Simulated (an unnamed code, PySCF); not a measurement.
Stretching the Al1–Cl4 bond in AlClFH (SMILES [F][AlH][Cl]) (multiplicity 1 held, fragments rigid). Energies count from the point at 2.087 Å.
Geometry at that point (charge 0, multiplicity 1):
```xyz
4

Al    -0.5612     0.1772    -0.4707
H     -1.7558    -0.3699    -1.3032
F     -0.2159     1.7862    -0.4960
Cl     0.6468    -1.0594     0.6992
```

```csv
level,energy at R = 6.679 Å (kJ/mol),cost
R-HF/3-21G,658.0,-
R-HF/6-31G*,710.7,-
R-HF/cc-pV(T+d)Z,721.7,-
U-HF/cc-pV(T+d)Z,396.5,-
R-PBE/cc-pV(T+d)Z,503.2,×1
U-PBE/cc-pV(T+d)Z,458.6,-
R-r2SCAN/cc-pV(T+d)Z,547.9,×2
U-r2SCAN/cc-pV(T+d)Z,479.5,-
R-B3LYP/cc-pV(T+d)Z,546.6,×0.9
U-B3LYP/cc-pV(T+d)Z,469.8,-
R-wB97X-V/cc-pV(T+d)Z,686.0,×0.8
U-wB97X-V/cc-pV(T+d)Z,510.0,-
R-MP2/cc-pV(T+d)Z,605.4,-
U-MP2/cc-pV(T+d)Z,512.8,-
R-SCS-MP2/cc-pV(T+d)Z,584.3,-
U-SCS-MP2/cc-pV(T+d)Z,503.0,-
U-CCSD/cc-pV(T+d)Z,487.6,-
R-CCSD(T)/cc-pV(T+d)Z,138.5,×3
U-CCSD(T)/cc-pV(T+d)Z,495.7,-
"CASSCF(6,4)/cc-pV(T+d)Z",442.7,-
"SC-NEVPT2 on CASSCF(6,4)/cc-pV(T+d)Z",493.6,-
"FIC-NEVPT4(SD) on CASSCF(6,4)/cc-pV(T+d)Z",496.0,-
"FIC-MRCISD on CASSCF(6,4)/cc-pV(T+d)Z",485.8,-
"FIC-MRCISD+Q on CASSCF(6,4)/cc-pV(T+d)Z",494.0,-
```

The rows run from 138.5 (R-CCSD(T)/cc-pV(T+d)Z) to 721.7 kJ/mol (R-HF/cc-pV(T+d)Z). In cc-pV(T+d)Z the value moves R-HF 721.7, R-MP2 605.4, R-CCSD(T) 138.5, a shift of -583.2 from R-HF to R-CCSD(T). The R-CCSD(T) value is a failure of the method, not the bond's true energy: on a closed-shell reference it breaks down at this distance and falls far below U-CCSD(T) (495.7) and FIC-MRCISD+Q (494.0). The 4 U-functionals in cc-pV(T+d)Z without D3 or D4 span 51.4, from U-PBE to U-wB97X-V.

Restricted levels (R-, RO-) in cc, def2 and unpolarised 6-31G sets keep to the state of the molecule at rest. Unrestricted levels (U-) break spin symmetry where that is lower. Active spaces are followed from a long bond inwards. Levels need not reach the same state.

Cores are frozen in the correlated methods. Rows in 3-21G, 6-31G* carry no dispersion term and start afresh at each structure (6-31G* with six Cartesian d functions).

Doubts at one or more of the structures used: a restricted determinant that unrestricted orbitals would lower (R-HF/3-21G, R-HF/6-31G*, R-HF/cc-pV(T+d)Z, R-PBE/cc-pV(T+d)Z, R-r2SCAN/cc-pV(T+d)Z, R-B3LYP/cc-pV(T+d)Z, R-wB97X-V/cc-pV(T+d)Z, R-MP2/cc-pV(T+d)Z, R-SCS-MP2/cc-pV(T+d)Z, R-CCSD(T)/cc-pV(T+d)Z); a spin-contaminated determinant (U-HF/cc-pV(T+d)Z, U-PBE/cc-pV(T+d)Z, U-r2SCAN/cc-pV(T+d)Z, U-B3LYP/cc-pV(T+d)Z, U-wB97X-V/cc-pV(T+d)Z, U-MP2/cc-pV(T+d)Z, U-SCS-MP2/cc-pV(T+d)Z, U-CCSD/cc-pV(T+d)Z, U-CCSD(T)/cc-pV(T+d)Z); other coupled-cluster roots lie near (R-CCSD(T)/cc-pV(T+d)Z); T1 above 0.05 (R-CCSD(T)/cc-pV(T+d)Z); active orbitals that take no part (CASSCF(6,4)/cc-pV(T+d)Z, SC-NEVPT2 on CASSCF(6,4)/cc-pV(T+d)Z, FIC-NEVPT4(SD) on CASSCF(6,4)/cc-pV(T+d)Z, FIC-MRCISD on CASSCF(6,4)/cc-pV(T+d)Z, FIC-MRCISD+Q on CASSCF(6,4)/cc-pV(T+d)Z).

The values were computed with the unnamed code; PySCF for 3-21G rows, 6-31G* rows.

Costs are rough ratios of core time to R-PBE/cc-pV(T+d)Z (about 9 s over the structures, on one shared machine); a dash marks a level with no comparable run of its own.
